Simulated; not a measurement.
Question: Md3+, 98 electrons, occupied as [Rn] 5f(5/2: 6, 7/2: 5) 6d(3/2: 1, 5/2: 0) (not the ground configuration). All-electron calculation, Dirac Kohn-Sham, BLYP, spin-unpolarised, spherical densities, finite nucleus; Fermi nuclear charge, rms radius 5.89 fm (estimated from 0.836 A^(1/3) + 0.57 fm). Program: a radial shooting solver on a logarithmic mesh with Libxc functionals. Some entries of the table are withheld. Estimate them.

orbital  occ.  eigenvalue (hartree)  <1/r> (bohr^-1)
1s1/2       2             -5358.460            146.4
2s1/2       2             -1039.240            37.89
2p1/2       2             -1007.191            37.99
2p3/2       4             -780.8329            25.42
3s1/2       2             -270.8174              (1)
3p1/2       2             -255.7515            13.55
3p3/2       4             -202.3386            10.21
3d3/2       4                   (2)            10.11
3d5/2       6                   (3)            9.509
4s1/2       2             -73.49123            5.839
4p1/2       2             -66.42427            5.737
4p3/2       4             -51.85830            4.593
4d3/2       4             -40.70331            4.421
4d5/2       6             -38.13264            4.209
4f5/2       6                   (4)            3.974
4f7/2       8                   (5)            3.894
5s1/2       2             -17.94659            2.659
5p1/2       2             -14.99772            2.549
5p3/2       4             -11.18032            2.109
5d3/2       4              -6.85705            1.893
5d5/2       6              -6.29136            1.807
6s1/2       2              -3.48255            1.122
6p1/2       2              -2.57168              (6)
6p3/2       4              -1.93355              (7)
5f5/2       6              -1.51335            1.327
5f7/2       5              -1.42631            1.290
6d3/2       1              -0.95268              (8)
6d5/2       0              -0.90581              (9)

Answer: 
(1) 3s1/2 <1/r> (bohr^-1): 13.61
(2) 3d3/2 eigenvalue (hartree): -178.6068
(3) 3d5/2 eigenvalue (hartree): -168.4253
(4) 4f5/2 eigenvalue (hartree): -23.43246
(5) 4f7/2 eigenvalue (hartree): -22.71398
(6) 6p1/2 <1/r> (bohr^-1): 1.007
(7) 6p3/2 <1/r> (bohr^-1): 0.8205
(8) 6d3/2 <1/r> (bohr^-1): 0.5802
(9) 6d5/2 <1/r> (bohr^-1): 0.5510

Time and hardware: the run behind this took 0.23 s on one thread (processor not recorded).
